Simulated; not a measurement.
Ru, 44 electrons, occupied as [Kr] 4d7 5s1. Method: Dirac Kohn-Sham, LDA (Slater exchange, VWN5 correlation), spin-unpolarised, spherical densities, point nucleus; open shells fill j = l - 1/2 first; computed with a radial shooting solver on a logarithmic mesh with Libxc functionals.

X-ray form factor f0, the Fourier transform of the density (f0(0) = 44):

sin(theta)/lambda (1/angstrom)  f0 (electrons)
0.05                                    43.073
0.1                                     40.767
0.15                                    37.912
0.2                                     35.026
0.25                                    32.320
0.3                                     29.868
0.4                                     25.799
0.5                                     22.740
0.6                                     20.417
0.8                                     16.898
1                                       13.950
1.25                                    10.825
1.5                                      8.530
2                                        6.114

Run time: the calculation behind this took 0.16 s (wall time) on one thread (processor not recorded).
